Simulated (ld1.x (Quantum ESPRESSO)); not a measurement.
## Scattering properties, PAW potential for Cr (Z = 24)

* Element: chromium (Cr)
* Generator: ld1.x (Quantum ESPRESSO) 7.5
* Type: PAW
* Functional: PBE
* Relativity: fully relativistic
* Frozen core: [Ne]
* Valence charge: 14
* Reference configuration: 3s2 3p6 3d4 4s0 4p0 (charge +2)
* Partial waves: 3s (bound): rcut 1.20, rcutus 1.25 bohr; 4s (bound, empty): rcut 1.20, rcutus 1.25 bohr; 3p (bound): rcut 1.60, rcutus 1.85 bohr; 4p (bound, empty): rcut 1.60, rcutus 1.85 bohr; 3d (bound): rcut 1.05, rcutus 1.40 bohr; 3d channel at -1.35 Ry: rcut 1.05, rcutus 1.40 bohr
* Local potential: all-electron potential smoothed inside 1.65 bohr (lloc = -1)
* Core correction: Bessel-smoothed model core inside 0.90 bohr
* Augmentation charge: BESSEL, radius 0.75 bohr

Open shells are filled in proportion to 2j + 1 (rel_dist='average').

The phase is arctan(r·u′/u) with u = r·R(r), unwrapped; energies in Ry, scanned from -9 to 5 Ry. A pole is an energy at which the radial function vanishes at the test radius. The pseudo phase is shifted by a multiple of π to meet the all-electron one at the reference energy, and phase errors are pseudo minus all-electron; the curves can meet again beyond the range given. Levels narrower than the energy grid can be missing from the lists of poles.

Question: For each channel, where are the poles, and over which energies does the pseudopotential scatter like the atom?

Answer:

```csv
channel,radius (bohr),reference energy (Ry),"poles, all-electron","poles, pseudo",unbroken range about the reference energy with phases within 0.05 rad,phase error 1 Ry above the reference energy (rad)
s,2.00,-1.37,"-6.86, 4.46","-6.86, 4.36",the whole range,-0.001
p1/2,2.00,-0.99,-4.71,"-4.71, 3.69",below 0.2,-0.023
p3/2,2.00,-0.99,-4.63,"-4.63, 3.70",below 0.2,-0.023
d3/2,2.00,-1.68,-1.14,-1.14,the whole range,-0.000
d5/2,2.00,-1.68,-1.12,-1.12,the whole range,-0.000
```

The ghost test of this file was not conclusive.

Phases in the d3/2 channel:

```
E (Ry)  all-electron  pseudo
 -9.00         1.391   1.391
 -8.52         1.385   1.385
 -8.04         1.379   1.379
 -7.56         1.372   1.372
 -7.08         1.363   1.363
 -6.60         1.354   1.354
 -6.12         1.343   1.343
 -5.64         1.330   1.330
 -5.16         1.315   1.315
 -4.68         1.295   1.295
 -4.20         1.270   1.270
 -3.72         1.234   1.234
 -3.24         1.179   1.179
 -2.76         1.076   1.076
 -2.28         0.784   0.784
 -1.80        -0.641  -0.641
 -1.32        -1.473  -1.473
 -0.84        -1.670  -1.670
 -0.36        -1.774  -1.774
  0.12        -1.860  -1.860
  0.60        -1.956  -1.955
  1.08        -2.088  -2.087
  1.56        -2.306  -2.302
  2.04        -2.719  -2.704
  2.52        -3.385  -3.356
  3.00        -3.939  -3.914
  3.48        -4.234  -4.215
  3.96        -4.393  -4.378
  4.44        -4.489  -4.477
  4.92        -4.555  -4.543
```

Cost: the calculation behind this took 2.2 s on one thread (processor not recorded).
